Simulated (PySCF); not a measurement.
Values are calculated unless marked as measured or tabulated.
Ga2As2H7O(-)

Ga2As2H7O(-) is a small molecule (built as: end group O-), charge -1, singlet. The structure was relaxed in the gas phase by PBE0-D3(BJ)/def2-SVP. No frequency run checks that it is a minimum.

SMILES: [O-][AsH+]1[GaH2-][AsH2+][GaH2-]1

Coordinates in Å:
```
Ga1     1.254    1.394    0.070
As2     0.779   -0.768   -1.205
Ga3    -1.508   -1.107   -0.115
As4    -0.732    0.704    1.423
O5     -1.788    1.810    2.073
H6      2.694    1.331    0.742
H7      0.975    2.559   -0.971
H8      0.809   -0.689   -2.718
H9      1.786   -1.890   -1.055
H10    -2.558   -0.641   -1.210
H11    -1.633   -2.590    0.446
H12    -0.041   -0.140    2.536
```

Shieldings: GIAO PBE0/aug-pcSseg-1.  Core levels by delta-SCF with SCAN, aug-pcX-2 on the ionised atom and aug-pcseg-1 elsewhere, spin-free X2C; from the vacuum level, for chosen atoms.

**Question.** Give the NMR and core-level values of the distinct atoms.

**Answer.** 
```csv
atoms,bonded to,σ (ppm),δ (ppm),core level (eV)
Ga1 Ga3,2 As + 2 H,1522.9,-,-
As2,2 Ga + 2 H,1837.4,-,-
As4,2 Ga + 1 O + 1 H,1202.9,-,-
O5,1 As,252.6,-,1s 530.52
H6 H11,1 Ga,26.44,-,-
H7 H10,1 Ga,26.60,-,-
H8,1 As,28.84,-,-
H9,1 As,29.08,-,-
H12,1 As,23.97,-,-
```

Values are those of this one static structure; atoms that internal rotation interchanges would show their mean in an NMR spectrum.

**Question.** By CAM-B3LYP/def2-SVPD (TDDFT singlets, Tamm-Dancoff triplets, ionisation by delta-SCF), where does absorption start, and what does vertical ionisation take?

**Answer.** The first singlet with intensity lies at 4.23 eV (f 0.054); what lies below it is dark. The lowest singlet lies at 3.75 eV (f 0.000), the strongest of the first 6 at 4.90 eV (f 0.102), the lowest triplet at 3.49 eV; vertical ionisation takes 3.49 eV.

Shieldings and excitations lack spin-orbit coupling, which matters at and next to atoms heavier than Zn. Excited states of gas-phase anions may lie above the detachment limit and hang on the basis.

Run times: 3 timed runs behind this (inputs of 12 atoms) took 19 s to 3.5 min of wall time each, on one thread of Arm Neoverse V2. Among them: PBE0/aug-pcSseg-1 NMR shielding, 1.8 min; TDDFT CAM-B3LYP/def2-SVPD, 3.5 min. This isn't a like-for-like benchmark. The hosts were shared with other jobs, which can slow a run.
